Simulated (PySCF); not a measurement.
H$_{3}$NOSi (SMILES N[Si]O), singlet, geometry from GFN2-xTB.

Here is a job for PySCF.
```python
from pyscf import gto, scf, dft, solvent

mol = gto.Mole()
mol.atom = '''
    Si   -0.28601121    0.07788246    0.56873758
    O     0.59991377    1.22201520   -0.17362237
    H     1.03484980    1.12405843   -1.02343158
    N    -0.20776868   -1.23481266   -0.53701221
    H     0.28777334   -1.23228115   -1.42125859
    H    -0.66339559   -2.11456465   -0.36957155
'''
mol.basis = '6-31+g*'
mol.verbose = 3
mol.build()

mf = dft.RKS(mol)
mf.xc = 'pbe0'
mf = mf.PCM()
mf.with_solvent.method = 'COSMO'
mf.with_solvent.eps = 8.93
mf.kernel()
```

### Question
What does this run give for the HOMO energy, Mulliken (on the basis functions themselves) charges in atom order?

### Answer

| Item | Result |
|---|---|
| HOMO energy | -6.84 eV |
| Mulliken (on the basis functions themselves) charges in atom order | Si1 0.40, O2 -0.72, H3 0.53, N4 -1.08, H5 0.43, H6 0.45 |

### Question
Roughly what does it cost on one core?

### Answer
around 10 core-seconds (rough).
